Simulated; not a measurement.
Values are calculated unless marked as measured or tabulated.
Q: These are the eigenvalues of the occupied orbitals of an atom or ion with whole-number occupations (eV). Level of theory: scalar-relativistic Kohn-Sham, exchange-only LDA, spin-polarised, spherical densities, point nucleus (a radial shooting solver on a logarithmic mesh with Libxc functionals).

1s up: -129220.0
1s down: -129219.9
2s up: -24832.49
2s down: -24832.41
2p up: -20349.21
2p down: -20349.13
3s up: -6603.780
3s down: -6603.699
3p up: -5373.120
3p down: -5373.039
3d up: -4380.209
3d down: -4380.132
4s up: -1966.091
4s down: -1965.972
4p up: -1564.443
4p down: -1564.311
4d up: -1186.835
4d down: -1186.692
4f up: -795.9884
4f down: -795.8475
5s up: -690.2340
5s down: -689.9271
5p up: -559.3808
5p down: -558.9467
5d up: -426.9993
5d down: -426.2886
6s up: -327.1954

Which element is it, and in what charge state? The configuration may be excited. Open shells, if any, are filled with parallel spins first.

A: Z = 96, curium, charge +17: Cm17+ in [Xe] 4f14 5d10 6s1. The list shows which subshells hold electrons but not how many an open one holds; the 1s level, -4748.7 hartree, gives Z - s = 97.5 by -(Z - s)^2/2, which with screening and relativity narrows Z to a few neighbours, and the depths of the outer levels then fix element, charge and occupations together.

Cost: the run behind this took 0.42 s of wall time on one thread (processor not recorded).
